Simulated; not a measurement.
Md LXXXVII, 15 electrons, occupied as [Ne] 3s2 3p3. All-electron calculation, non-relativistic Kohn-Sham, LB94 model potential, spin-polarised, spherical densities, point nucleus; open shells are filled with parallel spins first (spin-orbit coupling, left out, can overturn this in heavy ions); relativity is left out, which matters for an element this heavy. Program: a radial shooting solver on a logarithmic mesh with Libxc functionals.

Unscreened Slater integrals over Kohn-Sham orbitals (hartree). They are taken over the spin-up orbitals.

| integral | value |
|---|---|
| F0(3p,3p) | 6.6732 |
| F2(3p,3p) | 3.3536 |
| F0(3p,3s) | 6.4355 |
| G1(3p,3s) | 4.0433 |
| F0(3p,2p) | 8.7640 |
| F2(3p,2p) | 2.3351 |
| G0(3p,2p) | 0.90441 |
| G2(3p,2p) | 1.0189 |
| F0(3p,2s) | 8.4297 |
| G1(3p,2s) | 0.75171 |
| F0(3s,3s) | 6.2469 |
| F0(3s,2p) | 8.1726 |
| G1(3s,2p) | 0.86579 |
| F0(3s,2s) | 7.9458 |
| G0(3s,2s) | 0.68519 |
| F0(2p,2p) | 17.524 |
| F2(2p,2p) | 8.4347 |
| F0(2p,2s) | 15.738 |
| G1(2p,2s) | 8.6766 |
| F0(2s,2s) | 14.647 |

Derived for the open shells (J is the average intra-shell exchange parameter used in DFT+U). 3p: J = F2/5 = 0.6707 hartree.

Time and hardware: the calculation behind this took 0.09 s of wall time on one thread (processor not recorded).
